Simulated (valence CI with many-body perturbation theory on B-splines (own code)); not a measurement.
# Energy levels of Rn79+

Computed by configuration interaction combined with many-body perturbation theory (CI+MBPT): five valence electrons over a frozen Dirac-Fock core [He], a basis of 11 s, 11 p, 10 d, 8 f, 5 g, 2 h functions for each j, with the one-electron correlation potential Σ1, the two-electron term Σ2, the three-electron term Σ3, Breit, model QED; selected CI, second order for the rest, scaled by the run's own slope (own B-spline code, finite nucleus).

No measured spectrum was set against this ion. As an estimate, large intervals hold to a few tenths of a per cent, small ones and those within an open d or f shell to about a per cent. Among the levels kept, up to 7900 cm⁻¹ of a level comes from second order outside the variational space, and about a tenth of that is noise between levels of different J, which matters for small intervals.

Levels 91 to 135 of 210, with energies above the lowest level, (2s^2 2p1/2^2 2p3/2) J=3/2. "Leading %" is the weight of the configuration and term that name the level; weights of strongly mixed levels are sums over their largest components and can fall short. In the jj column 3d3/2^4 stands for four electrons in 3d with j = 3/2. Lifetimes count E1, E2, E3, M1 and M2 decay at the calculated energies, and are blank where another channel may lead or the interval is too uncertain; long ones can be off by a factor of two.

```csv
No.,Configuration,Term,J,E (eV),Leading %,Second component,Lifetime,Leading jj
91,2s²2p²3p,⁴P°,3/2,17798,28,19 % 2s²2p²3p ⁴S°,96.2 fs,2s^2 2p3/2^2 3p1/2 (98 %)
92,2s²2p²3p,²D°,5/2,17799,38,26 % 2s²2p²3p ²F°,101 fs,2s^2 2p3/2^2 3p1/2 (98 %)
93,2s²2p²3p,²P°,1/2,17877,74,18 % 2s²2p²3p ⁴D°,104 fs,2s^2 2p3/2^2 3p1/2 (98 %)
94,2s2p³3s,⁶S°,5/2,17949,50,41 % 2s2p³3s ⁴D°,6.35 fs,2s 2p1/2 2p3/2^2 3s (99 %)
95,2s2p³3s,⁴S°,3/2,17986,49,30 % 2s2p³3s ⁴D°,1.64 fs,2s 2p1/2 2p3/2^2 3s (99 %)
96,2s2p³3s,⁴D°,7/2,17994,100,,4.95 fs,2s 2p1/2 2p3/2^2 3s (100 %)
97,2s2p³3s,²D°,5/2,18030,76,22 % 2s2p³3s ⁴D°,1.75 fs,2s 2p1/2 2p3/2^2 3s (100 %)
98,2s2p³3p,⁶P,3/2,18087,41,20 % 2s2p³3p ⁴D,2.61 fs,2s 2p1/2 2p3/2^2 3p1/2 (100 %)
99,2s2p³3s,⁴P°,1/2,18090,85,15 % 2s2p³3s ²P°,2.80 fs,2s 2p1/2 2p3/2^2 3s (100 %)
100,2s2p³3p,⁴F,5/2,18100,29,22 % 2s2p³3p ⁴P,1.41 fs,2s 2p1/2 2p3/2^2 3p1/2 (100 %)
101,2s2p³3s,²S°,1/2,18120,55,44 % 2s2p³3s ⁴D°,1.39 fs,2s 2p1/2 2p3/2^2 3s (100 %)
102,2s2p³3s,⁴P°,3/2,18123,30,19 % 2s2p³3s ⁴S°,2.23 fs,2s 2p1/2 2p3/2^2 3s (100 %)
103,2s2p³3s,²D°,3/2,18125,47,22 % 2s2p³3s ⁴P°,1.81 fs,2s 2p1/2 2p3/2^2 3s (100 %)
104,2s2p³3s,²D°,3/2,18130,41,30 % 2s2p³3s ⁴S°,3.26 fs,2s 2p1/2 2p3/2^2 3s (100 %)
105,2s2p³3p,²F,7/2,18134,44,33 % 2s2p³3p ⁴F,1.04 fs,2s 2p1/2 2p3/2^2 3p1/2 (100 %)
106,2s2p³3s,²D°,5/2,18135,85,11 % 2s2p³3s ⁴D°,3.95 fs,2s 2p1/2 2p3/2^2 3s (100 %)
107,2s2p³3s,²P°,1/2,18163,95,4 % 2s2p³3s ⁴P°,3.08 fs,2s 2p1/2 2p3/2^2 3s (100 %)
108,2s2p³3p,⁴P,5/2,18186,51,26 % 2s2p³3p ²D,1.63 fs,2s 2p1/2 2p3/2^2 3p1/2 (100 %)
109,2s2p³3p,⁴D,1/2,18224,71,22 % 2s2p³3p ²P,2.33 fs,2s 2p1/2 2p3/2^2 3p1/2 (100 %)
110,2s2p³3p,⁴P,1/2,18245,52,26 % 2s2p³3p ²P,955 as,2s 2p1/2 2p3/2^2 3p1/2 (100 %)
111,2s2p³3p,²P,3/2,18248,29,27 % 2s2p³3p ⁴F,1.08 fs,2s 2p1/2 2p3/2^2 3p1/2 (100 %)
112,2s2p³3p,²F,5/2,18253,62,17 % 2s2p³3p ²D,1.57 fs,2s 2p1/2 2p3/2^2 3p1/2 (100 %)
113,2s2p³3p,⁴D,3/2,18258,36,36 % 2s2p³3p ²D,1.01 fs,2s 2p1/2 2p3/2^2 3p1/2 (100 %)
114,2s2p³3p,²P,3/2,18315,40,24 % 2s2p³3p ²D,1.37 fs,2s 2p1/2 2p3/2^2 3p1/2 (100 %)
115,2s2p³3p,⁴P,1/2,18317,42,33 % 2s2p³3p ²S,1.81 fs,2s 2p1/2 2p3/2^2 3p1/2 (100 %)
116,2p⁴3s,⁴P,5/2,18551,67,32 % 2p⁴3s ²D,5.71 fs,2p1/2^2 2p3/2^2 3s (99 %)
117,2p⁴3s,²P,3/2,18565,55,32 % 2p⁴3s ²D,1.67 fs,2p1/2^2 2p3/2^2 3s (98 %)
118,2s²2p²3p,⁴D°,7/2,18612,65,34 % 2s²2p²3p ²F°,51.3 fs,2s^2 2p3/2^2 3p3/2 (99 %)
119,2s²2p²3p,²D°,5/2,18612,52,38 % 2s²2p²3p ⁴P°,48.1 fs,2s^2 2p3/2^2 3p3/2 (99 %)
120,2s²2p²3p,²P°,1/2,18613,52,36 % 2s²2p²3p ²S°,44.9 fs,2s^2 2p3/2^2 3p3/2 (99 %)
121,2p⁴3s,²S,1/2,18637,65,23 % 2p⁴3s ⁴P,2.86 fs,2p1/2^2 2p3/2^2 3s (98 %)
122,2s²2p²3p,²P°,3/2,18675,61,14 % 2s²2p²3p ²D°,40.0 fs,2s^2 2p3/2^2 3p3/2 (99 %)
123,2p⁴3p,⁴P°,3/2,18682,30,18 % 2p⁴3p ⁴S°,608 as,2p1/2^2 2p3/2^2 3p1/2 (99 %)
124,2p⁴3p,²D°,5/2,18683,36,26 % 2p⁴3p ⁴D°,613 as,2p1/2^2 2p3/2^2 3p1/2 (99 %)
125,2s²2p²3p,²P°,3/2,18709,61,14 % 2s²2p²3p ²D°,48.4 fs,2s^2 2p3/2^2 3p3/2 (99 %)
126,2s²2p²3d,²D,3/2,18756,29,26 % 2s²2p²3d ⁴P,349 as,2s^2 2p3/2^2 3d3/2 (99 %)
127,2s²2p²3d,²F,7/2,18756,38,30 % 2s²2p²3d ²G,362 as,2s^2 2p3/2^2 3d3/2 (99 %)
128,2s²2p²3d,⁴D,5/2,18758,28,25 % 2s²2p²3d ²F,335 as,2s^2 2p3/2^2 3d3/2 (98 %)
129,2s²2p²3d,⁴P,1/2,18763,51,22 % 2s²2p²3d ²P,279 as,2s^2 2p3/2^2 3d3/2 (99 %)
130,2p⁴3p,²P°,1/2,18763,73,19 % 2p⁴3p ⁴D°,610 as,2p1/2^2 2p3/2^2 3p1/2 (99 %)
131,2s²2p²3d,²D,3/2,18837,70,13 % 2s²2p²3d ⁴F,354 as,2s^2 2p3/2^2 3d3/2 (98 %)
132,2s2p³3p,⁶P,7/2,18920,47,27 % 2s2p³3p ⁴F,13.5 fs,2s 2p1/2 2p3/2^2 3p3/2 (92 %)
133,2s2p³3p,⁴P,5/2,18927,34,26 % 2s2p³3p ⁴D,2.48 fs,2s 2p1/2 2p3/2^2 3p3/2 (99 %)
134,2s²2p²3d,⁴F,9/2,18933,58,30 % 2s²2p²3d ²G,301 fs,2s^2 2p3/2^2 3d5/2 (88 %)
135,2s2p³3p,⁴P,1/2,18936,63,23 % 2s2p³3p ²P,1.43 fs,2s 2p1/2 2p3/2^2 3p3/2 (98 %)
```

Where two levels of one J and parity lie close, their mixing, g and order are uncertain.

Run time: a run of the calculation behind this took 2.1 min of wall time on one thread of Arm Neoverse V2. The host was shared, so the time is rough.
